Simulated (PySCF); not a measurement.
PySCF job for Al(H)2(nPr) (C₃H₉Al), SMILES CC[CH2][AlH2], r2SCAN/def2-TZVP. Geometry optimised at B3LYP-D3(BJ)/def2-SVP. The structure was generated by enumeration; whether it is a known compound was not checked. Other conformers were not sampled.

```python
import numpy as np
from pyscf import gto, scf, dft, lo
from pyscf.data import radii
from pyscf.prop.polarizability import rks as pol

mol = gto.M(
    atom='''
    Al    0.07878121    1.94420045   -0.00000000
    H    -0.97809697    3.13273774   -0.00000000
    H     1.63201509    2.28941326   -0.00000000
    C    -0.55332836    0.08199588    0.00000000
    C     0.50557992   -1.03250675    0.00000000
    C    -0.08726179   -2.44262325   -0.00000000
    H    -1.22938394   -0.03726184    0.87148833
    H    -1.22938394   -0.03726183   -0.87148834
    H     1.16764198   -0.91757440    0.87730346
    H     1.16764198   -0.91757440   -0.87730346
    H    -0.72075773   -2.60540776   -0.88819830
    H     0.69698700   -3.21746416    0.00000000
    H    -0.72075773   -2.60540776    0.88819831
    ''',
    basis='def2-TZVP',
    charge=0,
    spin=0,
    symmetry=True,
    max_memory=1600,
    verbose=4,
)
mf = dft.RKS(mol, xc='r2scan').density_fit(auxbasis='def2-universal-jkfit')
mf.grids.level = 4
mf.conv_tol = 1e-10
mf.max_cycle = 100
mf.kernel()
mf.analyze()

# [left out here: the lines that compute and print the populations, bond orders and multipoles]
```

It prints:

```
[...]
MO #121 (A" #41), energy= 2.36757308555836 occ= 0
MO #122 (A' #81), energy= 2.37499543569889 occ= 0
MO #123 (A' #82), energy= 2.40287157943622 occ= 0
MO #124 (A' #83), energy= 2.43394529971325 occ= 0
MO #125 (A' #84), energy= 2.47800678860717 occ= 0
MO #126 (A' #85), energy= 2.48875144542161 occ= 0
MO #127 (A" #42), energy= 2.50961493957788 occ= 0
MO #128 (A' #86), energy= 2.58777323955298 occ= 0
MO #129 (A" #43), energy= 2.59742181576904 occ= 0
MO #130 (A" #44), energy= 2.60392403153719 occ= 0
MO #131 (A' #87), energy= 2.64034346520867 occ= 0
MO #132 (A" #45), energy= 2.66378157367004 occ= 0
MO #133 (A" #46), energy= 2.72612848940141 occ= 0
MO #134 (A' #88), energy= 2.73108755384884 occ= 0
MO #135 (A' #89), energy= 2.7492574967941 occ= 0
MO #136 (A" #47), energy= 2.74960350110181 occ= 0
MO #137 (A' #90), energy= 2.78672824870636 occ= 0
MO #138 (A' #91), energy= 2.83853504526986 occ= 0
MO #139 (A' #92), energy= 2.86151796104225 occ= 0
MO #140 (A' #93), energy= 2.90470504184509 occ= 0
MO #141 (A' #94), energy= 2.96177817026516 occ= 0
MO #142 (A' #95), energy= 3.05131395524195 occ= 0
MO #143 (A" #48), energy= 3.11023638587796 occ= 0
MO #144 (A' #96), energy= 3.13891589723363 occ= 0
MO #145 (A' #97), energy= 3.15557501003515 occ= 0
MO #146 (A" #49), energy= 3.19071842852621 occ= 0
MO #147 (A' #98), energy= 3.26339520906319 occ= 0
MO #148 (A" #50), energy= 3.28490377170795 occ= 0
MO #149 (A' #99), energy= 3.29539570940927 occ= 0
MO #150 (A" #51), energy= 3.31422826065543 occ= 0
MO #151 (A' #100), energy= 3.35287582612722 occ= 0
MO #152 (A' #101), energy= 3.39980968522281 occ= 0
MO #153 (A" #52), energy= 3.40847899242031 occ= 0
MO #154 (A' #102), energy= 3.44451517873529 occ= 0
MO #155 (A" #53), energy= 3.46518401452409 occ= 0
MO #156 (A" #54), energy= 3.56274057385703 occ= 0
MO #157 (A' #103), energy= 3.59469936368225 occ= 0
MO #158 (A" #55), energy= 3.60752964773937 occ= 0
MO #159 (A" #56), energy= 3.64801641305023 occ= 0
MO #160 (A' #104), energy= 3.6643474819458 occ= 0
MO #161 (A' #105), energy= 3.79521108486861 occ= 0
MO #162 (A" #57), energy= 3.86850645682349 occ= 0
MO #163 (A' #106), energy= 3.87890482690379 occ= 0
MO #164 (A" #58), energy= 3.97697889682394 occ= 0
MO #165 (A" #59), energy= 4.03298129446549 occ= 0
MO #166 (A' #107), energy= 4.07863055540321 occ= 0
MO #167 (A' #108), energy= 4.14356642356521 occ= 0
MO #168 (A' #109), energy= 4.18094505001783 occ= 0
MO #169 (A' #110), energy= 4.33413011339427 occ= 0
MO #170 (A" #60), energy= 4.40106969062137 occ= 0
MO #171 (A' #111), energy= 4.44027983320957 occ= 0
MO #172 (A" #61), energy= 4.5603751101902 occ= 0
MO #173 (A" #62), energy= 4.64237099610614 occ= 0
MO #174 (A' #112), energy= 4.67290807843055 occ= 0
MO #175 (A' #113), energy= 4.70252590863521 occ= 0
MO #176 (A' #114), energy= 4.92830864719706 occ= 0
MO #177 (A' #115), energy= 4.94736272861644 occ= 0
MO #178 (A' #116), energy= 7.64998029508821 occ= 0
MO #179 (A" #63), energy= 9.25021049130782 occ= 0
MO #180 (A' #117), energy= 9.3218658876417 occ= 0
MO #181 (A' #118), energy= 9.54569160357486 occ= 0
MO #182 (A' #119), energy= 22.2611584840312 occ= 0
MO #183 (A' #120), energy= 22.3182622375552 occ= 0
MO #184 (A' #121), energy= 22.406923900826 occ= 0
 ** Mulliken pop on meta-lowdin orthogonal AOs  **
 ** Mulliken pop  **
pop of  0 Al 1s           1.99997
pop of  0 Al 2s           1.99963
pop of  0 Al 3s           0.98760
pop of  0 Al 4s           0.00344
pop of  0 Al 5s           0.00012
pop of  0 Al 2px          1.99987
pop of  0 Al 2py          1.99987
pop of  0 Al 2pz          1.99980
pop of  0 Al 3px          0.73080
pop of  0 Al 3py          0.61356
pop of  0 Al 3pz          0.04810
pop of  0 Al 4px          0.00761
pop of  0 Al 4py          0.00789
pop of  0 Al 4pz          0.00083
pop of  0 Al 5px          0.00069
pop of  0 Al 5py          0.00056
pop of  0 Al 5pz          0.00015
pop of  0 Al 6px          0.00012
pop of  0 Al 6py          0.00020
pop of  0 Al 6pz          0.00002
pop of  0 Al 3dxy         0.00643
pop of  0 Al 3dyz         0.00078
pop of  0 Al 3dz^2        0.00201
pop of  0 Al 3dxz         0.00061
pop of  0 Al 3dx2-y2      0.00668
pop of  0 Al 4dxy         0.00144
pop of  0 Al 4dyz         0.00029
pop of  0 Al 4dz^2        0.00027
pop of  0 Al 4dxz         0.00002
pop of  0 Al 4dx2-y2      0.00075
pop of  0 Al 4f-3         0.00021
pop of  0 Al 4f-2         0.00010
pop of  0 Al 4f-1         0.00006
pop of  0 Al 4f+0         0.00001
pop of  0 Al 4f+1         0.00005
pop of  0 Al 4f+2         0.00002
pop of  0 Al 4f+3         0.00031
pop of  1 H 1s            1.15131
pop of  1 H 2s            0.00085
pop of  1 H 3s            0.00085
pop of  1 H 2px           0.00129
pop of  1 H 2py           0.00160
pop of  1 H 2pz           0.00000
pop of  2 H 1s            1.15311
pop of  2 H 2s            0.00086
pop of  2 H 3s            0.00087
pop of  2 H 2px           0.00276
pop of  2 H 2py           0.00015
pop of  2 H 2pz           0.00001
pop of  3 C 1s            1.99991
pop of  3 C 2s            1.08085
pop of  3 C 3s            0.00101
pop of  3 C 4s            0.00241
pop of  3 C 5s            0.00023
pop of  3 C 2px           1.09865
pop of  3 C 2py           1.21439
pop of  3 C 2pz           1.09699
pop of  3 C 3px           0.00206
pop of  3 C 3py           0.00191
pop of  3 C 3pz           0.00062
pop of  3 C 4px           0.00036
pop of  3 C 4py           0.00077
pop of  3 C 4pz           0.00015
pop of  3 C 3dxy          0.00045
pop of  3 C 3dyz          0.00010
pop of  3 C 3dz^2         0.00041
pop of  3 C 3dxz          0.00094
pop of  3 C 3dx2-y2       0.00067
pop of  3 C 4dxy          0.00034
pop of  3 C 4dyz          0.00022
pop of  3 C 4dz^2         0.00012
pop of  3 C 4dxz          0.00036
pop of  3 C 4dx2-y2       0.00040
pop of  3 C 4f-3          0.00020
pop of  3 C 4f-2          0.00002
pop of  3 C 4f-1          0.00003
pop of  3 C 4f+0          0.00002
pop of  3 C 4f+1          0.00101
pop of  3 C 4f+2          0.00007
pop of  3 C 4f+3          0.00034
pop of  4 C 1s            1.99991
pop of  4 C 2s            1.01265
pop of  4 C 3s            0.00196
pop of  4 C 4s            0.00048
pop of  4 C 5s            0.00002
pop of  4 C 2px           1.04826
pop of  4 C 2py           0.98664
pop of  4 C 2pz           1.10750
pop of  4 C 3px           0.00202
pop of  4 C 3py           0.00166
pop of  4 C 3pz           0.00181
pop of  4 C 4px           0.00042
pop of  4 C 4py           0.00035
pop of  4 C 4pz           0.00027
pop of  4 C 3dxy          0.00083
pop of  4 C 3dyz          0.00018
pop of  4 C 3dz^2         0.00071
pop of  4 C 3dxz          0.00114
pop of  4 C 3dx2-y2       0.00070
pop of  4 C 4dxy          0.00019
pop of  4 C 4dyz          0.00012
pop of  4 C 4dz^2         0.00015
pop of  4 C 4dxz          0.00032
pop of  4 C 4dx2-y2       0.00026
pop of  4 C 4f-3          0.00016
pop of  4 C 4f-2          0.00002
pop of  4 C 4f-1          0.00005
pop of  4 C 4f+0          0.00002
pop of  4 C 4f+1          0.00105
pop of  4 C 4f+2          0.00008
pop of  4 C 4f+3          0.00039
pop of  5 C 1s            1.99991
pop of  5 C 2s            1.04582
pop of  5 C 3s            0.00223
pop of  5 C 4s            0.00095
pop of  5 C 5s            0.00002
pop of  5 C 2px           1.10834
pop of  5 C 2py           1.04360
pop of  5 C 2pz           1.12185
pop of  5 C 3px           0.00197
pop of  5 C 3py           0.00222
pop of  5 C 3pz           0.00176
pop of  5 C 4px           0.00024
pop of  5 C 4py           0.00031
pop of  5 C 4pz           0.00024
pop of  5 C 3dxy          0.00101
pop of  5 C 3dyz          0.00010
pop of  5 C 3dz^2         0.00075
pop of  5 C 3dxz          0.00109
pop of  5 C 3dx2-y2       0.00054
pop of  5 C 4dxy          0.00025
pop of  5 C 4dyz          0.00012
pop of  5 C 4dz^2         0.00013
pop of  5 C 4dxz          0.00023
pop of  5 C 4dx2-y2       0.00010
pop of  5 C 4f-3          0.00028
pop of  5 C 4f-2          0.00002
pop of  5 C 4f-1          0.00006
pop of  5 C 4f+0          0.00001
pop of  5 C 4f+1          0.00122
pop of  5 C 4f+2          0.00005
pop of  5 C 4f+3          0.00045
pop of  6 H 1s            0.87883
pop of  6 H 2s            0.00319
pop of  6 H 3s            0.00192
pop of  6 H 2px           0.00036
pop of  6 H 2py           0.00031
pop of  6 H 2pz           0.00038
pop of  7 H 1s            0.87883
pop of  7 H 2s            0.00319
pop of  7 H 3s            0.00192
pop of  7 H 2px           0.00036
pop of  7 H 2py           0.00031
pop of  7 H 2pz           0.00038
pop of  8 H 1s            0.89639
pop of  8 H 2s            0.00365
pop of  8 H 3s            0.00207
pop of  8 H 2px           0.00035
pop of  8 H 2py           0.00014
pop of  8 H 2pz           0.00044
pop of  9 H 1s            0.89639
pop of  9 H 2s            0.00365
pop of  9 H 3s            0.00207
pop of  9 H 2px           0.00035
pop of  9 H 2py           0.00014
pop of  9 H 2pz           0.00044
pop of  10 H 1s           0.88671
pop of  10 H 2s           0.00368
pop of  10 H 3s           0.00205
pop of  10 H 2px          0.00028
pop of  10 H 2py          0.00010
pop of  10 H 2pz          0.00043
pop of  11 H 1s           0.88389
pop of  11 H 2s           0.00385
pop of  11 H 3s           0.00207
pop of  11 H 2px          0.00036
pop of  11 H 2py          0.00039
pop of  11 H 2pz          0.00008
pop of  12 H 1s           0.88671
pop of  12 H 2s           0.00368
pop of  12 H 3s           0.00205
pop of  12 H 2px          0.00028
pop of  12 H 2py          0.00010
pop of  12 H 2pz          0.00043
 [note: PySCF takes these on meta-Lowdin orbitals]
 ** Mulliken atomic charges  **
charge of    0Al =      0.57911
charge of    1H =     -0.15590
charge of    2H =     -0.15776
charge of    3C =     -0.50602
charge of    4C =     -0.17033
charge of    5C =     -0.33586
charge of    6H =      0.11500
charge of    7H =      0.11500
charge of    8H =      0.09696
charge of    9H =      0.09696
charge of   10H =      0.10675
charge of   11H =      0.10937
charge of   12H =      0.10675
Dipole moment(X, Y, Z, Debye): -0.20835, -0.70724,  0.00000
Mulliken charges [ 0.4516 -0.1229 -0.1241 -0.4625 -0.1086 -0.3127  0.1089  0.1089  0.0832
  0.0832  0.0953  0.1043  0.0953] spin [0. 0. 0. 0. 0. 0. 0. 0. 0. 0. 0. 0. 0.]
lowdin charges [ 0.395  -0.1238 -0.1241 -0.4339 -0.3156 -0.3182  0.1516  0.1516  0.1335
  0.1335  0.1168  0.1167  0.1168] spin [0. 0. 0. 0. 0. 0. 0. 0. 0. 0. 0. 0. 0.]
meta_lowdin charges [ 0.5791 -0.1559 -0.1578 -0.506  -0.1703 -0.3359  0.115   0.115   0.097
  0.097   0.1067  0.1094  0.1067] spin [0. 0. 0. 0. 0. 0. 0. 0. 0. 0. 0. 0. 0.]
IAO charges [ 0.7792 -0.2164 -0.2193 -0.6392 -0.2301 -0.4197  0.1426  0.1426  0.1255
  0.1255  0.1354  0.1385  0.1354] spin [0. 0. 0. 0. 0. 0. 0. 0. 0. 0. 0. 0. 0.]
bond order Al1-H2: Mayer 0.941, Wiberg (Lowdin) 0.946
bond order Al1-H3: Mayer 0.939, Wiberg (Lowdin) 0.948
bond order Al1-C4: Mayer 0.967, Wiberg (Lowdin) 1.113
bond order Al1-C5: Mayer 0.023, Wiberg (Lowdin) 0.181
bond order C4-C5: Mayer 0.957, Wiberg (Lowdin) 1.264
bond order C4-C6: Mayer 0.001, Wiberg (Lowdin) 0.150
bond order C5-C6: Mayer 0.966, Wiberg (Lowdin) 1.299
bond order Al1-H7: Mayer 0.028, Wiberg (Lowdin) 0.113
bond order C4-H7: Mayer 0.940, Wiberg (Lowdin) 0.826
bond order Al1-H8: Mayer 0.028, Wiberg (Lowdin) 0.113
bond order C4-H8: Mayer 0.940, Wiberg (Lowdin) 0.826
bond order C5-H9: Mayer 0.968, Wiberg (Lowdin) 0.846
bond order C5-H10: Mayer 0.968, Wiberg (Lowdin) 0.846
bond order C6-H11: Mayer 0.976, Wiberg (Lowdin) 0.908
bond order C6-H12: Mayer 0.975, Wiberg (Lowdin) 0.909
bond order C6-H13: Mayer 0.976, Wiberg (Lowdin) 0.908
dipole / D [-0.2083 -0.7072  0.    ] traceless quadrupole (Buckingham) / D A [[-2.4041 -0.4066  0.    ]
 [-0.4066 -5.7759 -0.    ]
 [ 0.     -0.      8.1801]]
ESP charges [ 0.8268 -0.3109 -0.3154 -0.4161  0.5363 -0.4285  0.041   0.041  -0.1145
 -0.1145  0.0875  0.0799  0.0875]
Isotropic polarizability 66.8541797843
Polarizability anisotropy 23.5784939002
```

The calculation finished and met its thresholds.

Cost: about 7 core-minutes (a rough figure).
